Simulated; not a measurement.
# Energy profile

The step: CH₅AlO ([CH3][O][AlH2]) + CH₄ → CH₅Al ([CH3][AlH2]) + CH₄O ([CH3][OH]) (still joined by a long Al–O bond); bonds formed: Al1–C7, O2–H6; bonds broken: H6–C7; bonds weakened to dative contacts: Al1–O2 (atoms numbered as in the saddle structure below).

Al1  (-0.943, -0.281, 0.877)
O2  (0.532, 0.780, 0.462)
C3  (0.530, 1.868, -0.443)
H4  (-1.025, -0.701, 2.401)
H5  (-2.210, 0.175, 0.033)
H6  (0.618, -0.320, -0.010)
C7  (0.204, -1.712, -0.205)
H8  (1.558, 2.153, -0.671)
H9  (0.021, 2.720, 0.013)
H10  (0.011, 1.615, -1.375)
H11  (0.981, -2.264, 0.327)
H12  (-0.709, -2.326, -0.133)
H13  (0.432, -1.707, -1.275)
(Å)

Electronic energies by CCSD(T) at an estimated basis limit (MP2 extrapolated from triple and quadruple zeta, plus CCSD(T) − MP2 in triple zeta), on PBE0-D4/def2-TZVP structures; C$_{2}$H$_{9}$AlO, closed shell; no counterpoise correction. Program: an electronic-structure code. Basis: def2-TZVPP and def2-QZVPP. Cores are frozen in the correlated methods. Extrapolation: Hartree–Fock as exp(−7.88 √X), correlation as X^−2.97.

**Question.** Give the profile in kcal/mol, counted from the separated reactants. (An estimate is asked for; the value comes from the calculation.)

**Answer.** Computed:
```
                                                                                                                                                     point  kcal/mol
                  separated: CH$_{5}$AlO (linked as [CH3][O][AlH2]; Al1, O2, C3, H4, H5, H8, H9, H10; singlet) + CH$_{4}$ (H6, C7, H11, H12, H13; singlet)      0.00
                                                                                                                                           start structure     -2.11
                                                                                                                                                    saddle     31.67
                                                                                                                                             end structure     11.80
separated: CH$_{5}$Al (linked as [CH3][AlH2]; Al1, H4, H5, C7, H11, H12, H13; singlet) + CH$_{4}$O (linked as [CH3][OH]; O2, C3, H6, H8, H9, H10; singlet)     34.97
```

No T1 diagnostic of these runs exceeds 0.013.

For scale, one of the runs: CCSD(T)/def2-TZVPP, 261 basis functions, launched by `dft run in.yaml --threads 4 --pin off --events-out ev --progress --plain --max-ram 9574MiB`. Time: 3.3 min of wall clock on 4 CPU threads of an Arm Neoverse N1; the host was shared. Peak host memory: 6.1 GiB.
